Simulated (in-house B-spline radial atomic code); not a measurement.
# Binding energies in Al⁷⁺

NIST's tabulated ground configuration is [He] 2s2 2p2; each binding energy is the energy of the ion with one electron taken from that subshell, relaxed, less that of the parent. Computed with an all-electron radial atomic-structure program (B-spline basis): Dirac-Hartree-Fock, average of configuration, Fermi nucleus of rms radius 3.061 fm. Energies include first-order Breit, QED and recoil terms.

| subshell | X-ray name | binding energy (eV) | -ε (eV) | relaxation (eV) |
| --- | --- | --- | --- | --- |
| 1s | K | 1822.6 | 1833.6 | 9.9 |
| 2s | L1 | 309 | 310.0 | 0.9 |
| 2p | L2,3 | 281.9 | 283.0 | 1.1 |

Relaxation = -ε minus the binding energy without Breit, QED and recoil terms.

Question: What does it cost to remove both a 2s and a 2p electron?

Answer: 632.4 eV, which is 41.56 eV more than the two single binding energies together.

Question: What does it cost to remove both a 1s and a 2p electron?

Answer: 2169.3 eV, which is 64.83 eV more than the two single binding energies together.

Question: What does it cost to remove two 2p electrons?

Answer: 611.97 eV, which is 48.24 eV more than the two single binding energies together.

Run times: 9 timed runs behind this took 0.09 to 0.56 s of wall time each (median 0.3 s), on one thread (processor not recorded).
